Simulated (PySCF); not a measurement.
Identify the unknown among the candidates.

All candidates are C5H12O2Si2.

| technique | computed result |
| --- | --- |
| Rotational structure | rotational constants A, B, C: 1.289, 0.891, 0.654 GHz [GFN2-xTB] |
| Dipole | 1.21 D [PBE0/pcSseg-1] |
| 1H NMR | chemical shifts (computed TMS as zero) by class: 6.92 (1 H), 6.10 (1 H), 6.02 (1 H), 4.91 (1 H), 4.54 (1 H), 3.33 (3 H), 2.02 (1 H), 1.91 (3 H) ppm [GIAO PBE0/pcSseg-1] |
| NMR, other nuclei | isotropic shieldings of nuclei other than C and H, by class: 183 (1 O), 270 (1 O), 365 (1 Si), 478 (1 Si) ppm [GIAO PBE0/pcSseg-1] |
| 13C NMR | chemical shifts (computed TMS as zero) by class: 151.8 (1 C), 151.0 (1 C), 134.5 (1 C), 100.3 (1 C), 25.1 (1 C) ppm [GIAO PBE0/pcSseg-1] |

Electronic properties: PySCF, gas phase, density fitting. Levels stand in brackets. Geometry: GFN2-xTB, one conformer, isolated molecule. GFN2-xTB frequencies show an imaginary mode (26i cm⁻¹), so this geometry is no minimum at that level. NMR values are class means; diastereotopic atoms form classes of their own.

Question: Which candidate is it?
A. `C=CO[Si@](O)([SiH3])C(=C)C`
B. `C/C([SiH3])=C(/C)[SiH2]OC=O`
C. `CC[C@@H]1CO[SiH2]C(=O)[SiH2]1`
D. `O[SiH](O)[C@@H]1C[Si@@H]1C1CC1`

Answer: A. It is `C=CO[Si@](O)([SiH3])C(=C)C`. Numbering: `[CH2:1]=[CH:2][O:3][Si@:4]([OH:5])([SiH3:6])[C:7](=[CH2:8])[CH3:9]`. Its formula, C5H12O2Si2, gives 2 degrees of unsaturation: 0 rings and 2 π bonds in the structure found. 5 carbons fall into 5 classes; from least to most shielded: vinylic carbon bearing oxygen [C2] (151.8 ppm), fully substituted alkene carbon [C7] (151.0 ppm), terminal =CH2 carbon [C8] (134.5 ppm), terminal =CH2 carbon [C1] (100.3 ppm), allylic carbon [C9] (25.1 ppm). Hydrogen classes from least to most shielded: 1 H on a vinylic carbon bearing oxygen, C2 (6.92 ppm), 1 H on a terminal =CH2 carbon, C8 (6.10 ppm), 1 H on a terminal =CH2 carbon, C8 (6.02 ppm), 1 H on a terminal =CH2 carbon, C1 (4.91 ppm), 1 H on a terminal =CH2 carbon, C1 (4.54 ppm), 3 H on an SiH3 silicon, Si6 (3.33 ppm), 1 H on a silanol oxygen, O5 (2.02 ppm), 3 H on an allylic carbon, C9 (1.91 ppm). The other shieldings belong to: 183 ppm, silyl ether oxygen [O3]; 270 ppm, silanol oxygen [O5]; 365 ppm, oxygen-bound silicon [Si4]; 478 ppm, SiH3 silicon [Si6]. The optimised geometry has point group C1 and is an asymmetric top.

The others, at the same levels:
- `C/C([SiH3])=C(/C)[SiH2]OC=O` fails: its computed 13C shifts are 166.4 (1 C), 152.1 (1 C), 150.8 (1 C), 30.7 (1 C), 27.3 (1 C) ppm, 1H shifts are 8.30 (1 H), 5.45 (2 H), 4.15 (3 H), 2.07 (3 H), 1.96 (3 H) ppm and rotational constant A is 2.338 GHz (against 1.289 GHz).
- `CC[C@@H]1CO[SiH2]C(=O)[SiH2]1` fails: its computed 13C shifts are 323.0 (1 C), 72.3 (1 C), 37.3 (1 C), 26.3 (1 C), 15.9 (1 C) ppm, 1H shifts are 4.72 (1 H), 4.61 (1 H), 4.46 (1 H), 4.42 (1 H), 4.09 (1 H), 3.93 (1 H), 1.91 (1 H), 1.70 (1 H), 1.32 (1 H), 1.11 (3 H) ppm and rotational constant A is 1.862 GHz (against 1.289 GHz).
- `O[SiH](O)[C@@H]1C[Si@@H]1C1CC1` fails: its computed 13C shifts are 3.7 (1 C), 3.3 (1 C), -1.2 (1 C), -3.8 (1 C), -6.3 (1 C) ppm, 1H shifts are 5.45 (1 H), 2.85 (1 H), 1.53 (1 H), 1.35 (1 H), 0.81 (1 H), 0.73 (1 H), 0.71 (1 H), 0.45 (1 H), 0.23 (1 H), 0.19 (1 H), -0.09 (1 H), -0.21 (1 H) ppm and rotational constant A is 1.997 GHz (against 1.289 GHz).

Each candidate is one conformer, not necessarily the lowest. The conformers computed, where there is a choice (atom-mapped SMILES and torsion angles):
- `[CH2:1]=[CH:2][O:3][Si@:4]([OH:5])([SiH3:6])[C:7](=[CH2:8])[CH3:9]`: C1–C2–O3–Si4 177°, C2–O3–Si4–O5 66°, O3–Si4–C7–C8 -2°, H–O5–Si4–O3 55°
- `[CH3:1]/[C:2]([SiH3:3])=[C:4](/[CH3:5])[SiH2:6][O:7][CH:8]=[O:9]`: C2–C4–Si6–O7 163°, C4–Si6–O7–C8 77°, Si6–O7–C8–O9 0°
- `[OH:1][SiH:2]([OH:3])[C@@H:4]1[CH2:5][Si@@H:6]1[CH:7]1[CH2:8][CH2:9]1`: O1–Si2–C4–C5 94°, C5–Si6–C7–C8 110°, H–O1–Si2–O3 -37°, H–O3–Si2–O1 -170°

The conformers of `CC[C@@H]1CO[SiH2]C(=O)[SiH2]1` aren't listed.

Run times: 4 timed runs behind this (PBE0/pcSseg-1 NMR shielding; inputs of 21 atoms) took 55 s to 1.9 min of wall time each, on one thread of various Arm Neoverse processors. The hosts were shared, so the times are rough.
